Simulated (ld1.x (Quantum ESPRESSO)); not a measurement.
**Scattering properties, TM potential for Be (Z = 4)**

* Element: beryllium
* Generator: ld1.x (Quantum ESPRESSO) 7.5
* Type: norm-conserving Troullier–Martins (Kleinman–Bylander form)
* Functional: PBE
* Relativity: fully relativistic
* Frozen core: [He]
* Valence charge: 2
* Reference configuration: 2s1 2p1
* Partial waves: 2p (bound): rc 2.60 bohr; 2s (bound): rc 2.25 bohr
* Local potential: the s channel
* Core correction: a·sin(br)/r model core inside 1.85 bohr

Open shells are filled in proportion to 2j + 1 (rel_dist='average').

The phase is arctan(r·u′/u) with u = r·R(r), unwrapped; energies in Ry, scanned from -2 to 5 Ry. A pole is an energy at which the radial function vanishes at the test radius. The pseudo phase is shifted by a multiple of π to meet the all-electron one at the reference energy, and phase errors are pseudo minus all-electron; the curves can meet again beyond the range given. Levels narrower than the energy grid can be missing from the lists of poles.

Q: For each channel, where are the poles, and over which energies does the pseudopotential scatter like the atom?

A:

```json
{"channel": "s", "radius (bohr)": "2.84", "reference energy (Ry)": "-0.45", "poles, all-electron": "0.34", "poles, pseudo": "0.32, 4.50", "unbroken range about the reference energy with phases within 0.05 rad": "below 1.5", "phase error 1 Ry above the reference energy (rad)": "-0.006"}
{"channel": "p1/2", "radius (bohr)": "2.84", "reference energy (Ry)": "-0.19", "poles, all-electron": "0.56, 4.60", "poles, pseudo": "0.56", "unbroken range about the reference energy with phases within 0.05 rad": "below 1.7", "phase error 1 Ry above the reference energy (rad)": "+0.004"}
{"channel": "p3/2", "radius (bohr)": "2.84", "reference energy (Ry)": "-0.19", "poles, all-electron": "0.56, 4.60", "poles, pseudo": "0.56", "unbroken range about the reference energy with phases within 0.05 rad": "below 1.7", "phase error 1 Ry above the reference energy (rad)": "+0.004"}
```

Phases in the p1/2 channel:

```tsv
E (Ry)	all-electron	pseudo
-2.00	1.296	1.296
-1.52	1.242	1.242
-1.04	1.136	1.136
-0.56	0.811	0.811
-0.08	-0.810	-0.810
0.40	-1.494	-1.492
0.88	-1.687	-1.682
1.36	-1.849	-1.833
1.84	-2.166	-2.092
2.32	-3.363	-2.976
2.80	-4.283	-4.125
3.28	-4.515	-4.442
3.76	-4.616	-4.565
4.24	-4.677	-4.633
4.72	-4.724	-4.679
```

Time and hardware: the calculation behind this took 0.61 s of wall time on one thread (processor not recorded).
